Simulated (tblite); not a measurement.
Compound: C5H6FN2S (doublet state).
SMILES with atom numbers: `[CH2:1][CH2:2][c:3]1[n:4][s:5][c:6]([CH2:7][F:8])[n:9]1` (hydrogens: H10, H11 on C1; H12, H13 on C2; H14, H15 on C7)

The geometry is computed with GFN2-xTB (gas phase). This method treats the open shell by occupation alone, without spin polarisation.

Problem. Give the optimised bond lengths and angles.

Solution. 
```tsv
bond	length (bohr)	order
C1–C2	2.786	single
C2–C3	2.832	single
C3–N4	2.475	aromatic
N4–S5	3.081	aromatic
S5–C6	3.296	aromatic
C6–C7	2.805	single
C7–F8	2.583	single
C6–N9	2.442	aromatic
C3–N9	2.561	aromatic
C1–H10, C1–H11	2.028	single
C2–H12, C2–H13	2.058	single
C7–H14, C7–H15	2.073	single
```

Bonds in one row agree within 0.02 bohr and their mean is given. Orders are formal, as drawn. A selection of angles:
```tsv
angle	degrees
C1–C2–C3	101.1
C2–C3–N4	121.9
C2–C3–N9	120.4
N4–C3–N9	117.6
C3–N4–S5	110.4
N4–S5–C6	90.5
S5–C6–C7	124.0
S5–C6–N9	111.8
C7–C6–N9	124.2
C6–C7–F8	111.1
C3–N9–C6	109.7
```

Torsions: C1–C2–C3–N4 -95° (anticlinal); S5–C6–C7–F8 -2° (synperiplanar). The mirror-image conformer, all signs reversed, is as good.

The 5-membered ring C3–N4–S5–C6–N9 has internal angles of 90.5° to 117.6°; it is planar, 0.00 Å rms from its mean plane, widest ring torsion 0°. The 3 C–C bonds span 1.474 Å (C1–C2, drawn single) to 1.499 Å (C2–C3, drawn single), a spread of 0.025 Å. C3 (carbon bonded to C and 2 N) is planar (angles 121.9°, 120.4° and 117.6°, sum 359.8°, 0.03 Å off the plane of its three neighbours). C6 (carbon bonded to C, N and S) is planar (angles 124.2°, 124.0° and 111.8°, sum 360.0°, 0.00 Å off the plane of its three neighbours). The 3 C–N bonds span 1.292 Å (C6–N9, aromatic) to 1.355 Å (C3–N9, aromatic), a spread of 0.063 Å. C1 (carbon bonded to C and 2 H) is almost planar (angles 119.7°, 119.6° and 118.6°, sum 358.0°, 0.10 Å off the plane of its three neighbours).

Point group: C1 (no symmetry element, even within 0.4 Å). Its GFN2-xTB frequencies are all real (lowest 27 cm⁻¹). Torsions: H–C1–C2–C3 81° and -82°, C1–C2–C3–N4 -95°, S5–C6–C7–F8 -2°. 3 starts were optimised and ended at 0.00, 0.01 and 0.13 kcal/mol (GFN2-xTB); the lowest of these is shown.

Wall time of the runs with 15 atoms in the input: GFN2-xTB harmonic vibrations run, 0.43 s; GFN2-xTB geometry optimisation, 0.94 s. They ran on one thread of Arm Neoverse V2. Each time covers all that its run computed. The hosts were shared, so the times are rough.
